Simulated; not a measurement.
Reactions of CH4SSeSi (`[SeH][SiH]1CS1`).

Isolated molecules relaxed with PBE0-D4/def2-TZVP; ΔE leaves out vibrations. CCSD(T)/CBS is the MP2 limit (def2-TZVPP, def2-QZVPP) plus CCSD(T) − MP2 in def2-TZVPP, frozen cores. This one scheme is used for every species. DFT in def2-TZVPP. B3LYP here is the variant with VWN-RPA as its local correlation; programs differ in this. For Ge, Se outer-core shells are correlated without core-valence functions, which leaves a few kJ/mol of doubt a bond. Scalar relativity is left out up to krypton. Each species was taken in one conformer, which may not be the lowest.

```json
{"reaction": "`[SeH][SiH]1CS1` + `C[SiH2]N` → `C[SiH](N)[SeH]` + `C1[SiH2]S1`", "HF/CBS(def2) (kcal/mol)": "-1.7", "B3LYP-D4 (kcal/mol)": "-1.4"}
{"reaction": "`[SeH][SiH]1CS1` + `C1CO1` → `[SeH]C1CO1` + `C1[SiH2]S1`", "HF/CBS(def2) (kcal/mol)": "27.3", "B3LYP-D4 (kcal/mol)": "26.5"}
{"reaction": "`[SeH][SiH]1CS1` + `FC[SiH3]` → `FC([SiH3])[SeH]` + `C1[SiH2]S1`", "HF/CBS(def2) (kcal/mol)": "26.4", "B3LYP-D4 (kcal/mol)": "24.1"}
{"reaction": "`[SeH][SiH]1CS1` + `CC=N` → `CC(=N)[SeH]` + `C1[SiH2]S1`", "HF/CBS(def2) (kcal/mol)": "22.8", "B3LYP-D4 (kcal/mol)": "19.7"}
{"reaction": "`[SeH][SiH]1CS1` + `C[O][GeH]([F])[Cl]` → `C[O][Ge]([F])([Cl])[SeH]` + `C1[SiH2]S1`", "HF/CBS(def2) (kcal/mol)": "0.9", "B3LYP-D4 (kcal/mol)": "0.0"}
{"reaction": "`[SeH][SiH]1CS1` + NH₃ → `N[SiH]1CS1` + H₂Se", "HF/CBS(def2) (kcal/mol)": "-2.0", "B3LYP-D4 (kcal/mol)": "1.3"}
```

Q: Give the CCSD(T)/CBS values in the same order. (Best estimate.)

A: Computed: -1.6, 27.3, 24.3, 21.1, 0.9, 2.4 kcal/mol.

Largest T1 diagnostic: 0.012, for `C1[SiH2]S1`.

Wall-clock times of runs on species here (3 to 11 atoms): PBE0-D4/def2-TZVPP single point (15 runs), 0.46 to 4.5 s each on 2 to 4 threads, plus one NVIDIA H100 GPU for one of the runs; PBE0-D4/def2-TZVP vibrational analysis (11 runs), 4.5 s to 2.7 min each on 2 to 4 threads. They ran on various AMD EPYC and Arm Neoverse processors (where recorded). Some hosts and some GPUs were shared, so the times are rough. The program was a development build.
